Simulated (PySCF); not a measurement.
**Vertical ionisation of several complexes**

Computed with PySCF 2.14.0, r2SCAN, def2-SVP on the ligands and scalar-relativistic core potentials on the metal (def2; Stuttgart 1997 for actinides; CRENBL for Ra), no spin-orbit coupling, vacuum. One electron is taken off at the relaxed geometry; the lower of the one or two spin states computed is given. Charges are Mulliken's.

| compound | state | point group | M–first ligand (Å) | ionisation energy (eV) | −ε(HOMO) (eV) | state after | change of charge on M (e) | spin on M after (e) |
| --- | --- | --- | --- | --- | --- | --- | --- | --- |
| [Hg(C2H2)2]2+ | singlet | D2d | 2.332 | 22.05 | 18.83 | doublet | 0.09 | 0.01 |
| [TlH]2+ | singlet | C∞v | 1.778 | 29.86 | 25.92 | doublet | 0.81 | 0.70 |
| [Ra(N2)]2+ | singlet | C∞v | 3.001 | 24.04 | 19.37 | doublet | 0.09 | 0.01 |
| [Bi(OCH3)]2+ | singlet | C3v | 1.945 | 22.09 | 19.00 | doublet | 0.50 | 0.00 |

Task: What follows for compound [HfO(H2O)3]2+, state singlet, point group C2v, M–first ligand (Å) 1.724?

Result: ionisation energy (eV): 20.19, −ε(HOMO) (eV): 16.75, state after: doublet, change of charge on M (e): 0.32, spin on M after (e): -0.09.

One start shape was tried for each compound. Distances are means of the shortest metal–ligand contacts. Open shells may have lower solutions than those found. Not shown here to be minima: [Hg(C2H2)2]2+, [TlH]2+, [Ra(N2)]2+, [HfO(H2O)3]2+, [Bi(OCH3)]2+. Where the spin on M lies well between 0 and 1 the hole is shared, which such functionals overdo.

Time and hardware: 13 timed runs behind this (inputs of 2 to 11 atoms) took 0.4 s to 3.7 min of wall time each (median 16 s), on 2 threads of various AMD EPYC and Arm Neoverse processors. The hosts were shared with other jobs, which can slow a run.
